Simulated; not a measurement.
C₃H₆F₂Ge (`C=C[CH2][GeH]([F])[F]`). The species carries charge 0 and has multiplicity 1. Geometry: relaxed with PBE0-D4/def2-TZVP. It is one conformer, not always the lowest.

```xyz
12

C     0.129    1.094    1.786
C     0.008    1.041    0.465
C    -0.780    0.016   -0.276
Ge    0.402   -1.255   -1.146
F    -0.543   -2.318   -2.134
F     1.385   -0.384   -2.273
H     0.733    1.855    2.265
H    -0.380    0.387    2.434
H     0.535    1.770   -0.145
H    -1.385    0.459   -1.071
H    -1.441   -0.547    0.387
H     1.337   -2.118   -0.292
```

Q: What is the dipole moment at ωB97M-V/def2-TZVPP? (Estimate.)

A: the program gave: 2.95 D, with components (-0.60, 0.79, 2.78) D in this frame, pointing from negative to positive charge.

Q: And with PBE, r2SCAN, B3LYP? (Best estimate.)

A: The calculation gave: PBE 2.79 D, r2SCAN 2.87 D, B3LYP 2.97 D.

Q: Give the Mulliken charges with ωB97M-V, B3LYP, r2SCAN in def2-TZVPP. (An estimate is asked.)

A: the program gave:
| atom | ωB97M-V | B3LYP | r2SCAN |
| --- | --- | --- | --- |
| C1 | -0.21 | -0.22 | -0.19 |
| C2 | -0.15 | -0.15 | -0.13 |
| C3 | -0.33 | -0.24 | -0.17 |
| Ge4 | 0.81 | 0.83 | 0.82 |
| F5 | -0.37 | -0.38 | -0.37 |
| F6 | -0.37 | -0.38 | -0.37 |
| H7 | 0.11 | 0.11 | 0.09 |
| H8 | 0.09 | 0.09 | 0.07 |
| H9 | 0.14 | 0.14 | 0.11 |
| H10 | 0.15 | 0.12 | 0.10 |
| H11 | 0.13 | 0.10 | 0.08 |
| H12 | 0.01 | -0.02 | -0.02 |

B3LYP here is the variant with VWN-RPA as its local correlation; programs differ in this.

Wall times of runs on this molecule (12 atoms): PBE0-D4/def2-TZVPP single point, 2.3 s; B97M-V/def2-TZVPP single point, 2.7 s; wB97M-V/def2-TZVPP single point, 5 s; PBE0-D4/def2-TZVP relaxation, 17 s; PBE0-D4/def2-TZVP vibrational analysis, 2.4 min. They ran on one NVIDIA H100 GPU, with 3 threads (processor not recorded). Some GPUs were shared, and the program was a development build.
